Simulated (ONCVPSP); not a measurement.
# LDA (Perdew-Wang 92) ONCV dataset for Si, scalar-relativistic all-electron reference.

ONCVPSP 4.0.1 input, shortened (lines: element, Z, core and valence counts, functional; n l f; lmax; l rc ep ncon nbas qcut; lloc lpopt rc5 dvloc0; l nproj debl; icmod fcfact rcfact), LDA (Perdew-Wang 92), scalar-relativistic:

```
  Si 14.00    3    2  -001012      upf
    1    0    2.00
    2    0    2.00
    2    1    6.00
    3    0    2.00
    3    1    1.00
    2
    0    1.35    0.00    4    9    5.30
    1    1.35    0.00    4    9    6.00
    2    1.95    0.39    5    8    5.10
    0    5    1.35    0.00
    0    0    1.30
    1    1    2.20
    2    2    3.80
    2    0.50    0.60
```

(1) Does the generator finish with these settings?

Answers

(1) No. ONCVPSP 4.0.1 stopped with "optimize: ERROR ps0norm > uunorm, code will stop": the continuity conditions at rc already need more norm inside rc than the all-electron wave has, so norm conservation cannot be met. It happened in the s channel.

Run time: the ONCVPSP run behind this lasted 0.21 s of wall time on one thread (processor not recorded).
